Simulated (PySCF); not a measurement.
AlF$_{2}$ (SMILES [F][Al][F]), doublet, geometry from GFN2-xTB (such geometries of metal compounds can be far from the true shape). Base run: PySCF with DF-HF/aug-cc-pVTZ.

PySCF was given this input:
```python
from pyscf import gto, scf
import numpy

mol = gto.M(
    atom='''
Al   -0.004514    0.349223    0.001953
F     1.554844   -0.232160   -0.001251
F    -1.548323   -0.272273   -0.001571
''',
    basis='aug-cc-pvtz',
    charge=0,
    spin=1,
    verbose=4,
)
print('smallest overlap eigenvalue', numpy.linalg.eigvalsh(mol.intor('int1e_ovlp'))[0])

mf = scf.UHF(mol)
mf = mf.density_fit(auxbasis='def2-universal-jkfit')
mf.kernel()
mf.analyze()
```

Variants of this job, named by their change:

| change | ΔE vs base (mEh) | basis functions | orbitals kept | dipole (D) | SCF cycles | outcome |
|---|---|---|---|---|---|---|
| base | 0.000 | 142 | 142 | 0.64 | 11 | converged |
| remove_linear_dep_ threshold = 1e-8 | 0.000 | 142 | 142 | 0.64 | 11 | converged |
| cart = on | -2.802 | 169 | 169 | 0.64 | 11 | converged |
| remove_linear_dep_ threshold = 1e-2 | - | 142 | - | - | 50 | not converged |
| remove_linear_dep_ threshold = 1e-6 | 0.000 | 142 | 142 | 0.64 | 11 | converged |
| remove_linear_dep_ threshold = 1e-4 | 0.000 | 142 | 142 | 0.64 | 11 | converged |
| remove_linear_dep_ threshold = 1e-3 | - | 142 | - | - | 50 | not converged |
| remove_linear_dep_ threshold = 1e-5 | 0.000 | 142 | 142 | 0.64 | 11 | converged |

Open shells are given as the SCF converged; they aren't shown to be the lowest states, and a large step between rows can be another state.
